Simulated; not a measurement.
# Abstraction of Br: CH2BrF + C2H5Si → CH2F + C2H5BrSi

Species: CH2BrF (bromofluoromethane) `FCBr`, singlet; C2H5Si `C=C[SiH2]`, doublet; CH2F `[CH2]F`, doublet; C2H5BrSi `C=C[SiH2]Br`, singlet. A radical takes Br: the energy is the difference in strength between the C–Br bond broken and the Si–Br bond made.

Shapes, held fixed at every level: PBE0-D4/def2-TZVP. Flexible molecules stand in one conformer, not always the lowest. Programs: an electronic-structure code. The zero-point and thermal change to 298 K, harmonic and unscaled (PBE0-D4/def2-TZVP), is -3.8 kJ/mol.

```
               level                    kind  ΔH(298 K) (kJ/mol) core time (sum over the molecules)
       HF/def2-TZVPP            Hartree–Fock              -123.3                                  –
   PBE-D4/def2-TZVPP                     GGA               -77.5                               24 s
r2SCAN-D4/def2-TZVPP                meta-GGA               -93.8                               51 s
 B3LYP-D4/def2-TZVPP           global hybrid               -93.7                               43 s
 BHLYP-D4/def2-TZVPP           global hybrid              -110.3                               30 s
  PBE0-D4/def2-TZVPP           global hybrid               -91.1                               30 s
  wB97X-V/def2-TZVPP  range-separated hybrid              -101.1                               80 s
   B2PLYP/def2-TZVPP           double hybrid               -97.4                               52 s
```

B2PLYP/def2-TZVPP gives ΔH(298 K) = -97.4 kJ/mol; the levels span -123.3 to -77.5. The median of the levels is -95.6. No measured value is set beside it here. Spin contamination: C2H5Si (⟨S²⟩ up to 0.90). Open shells run unrestricted unless RO is named. Relativity is left out for Br unless named. Correlated rows may include outer-core shells of Br, which these sets cover unevenly. Core time is wall time times threads, on shared x86 and Arm servers, and rough.

Cost: 36 timed runs behind this (inputs of 4 to 9 atoms) took 0.75 s to 2 min of wall time each (median 2.8 s), on 2 to 4 threads of Intel Xeon at 2.6 GHz (where recorded). Of these: PBE-D4/def2-TZVPP single point (4 runs), 0.8 to 3.4 s each; PBE0-D4/def2-TZVPP single point (4 runs), 0.75 to 4.8 s each; r2SCAN-D4/def2-TZVPP single point (4 runs), 1.4 to 9 s each; PBE0-D4/def2-TZVP vibrational analysis (4 runs), 8 s to 1.7 min each. This isn't a like-for-like benchmark. Some hosts were shared, and the program was a development build.
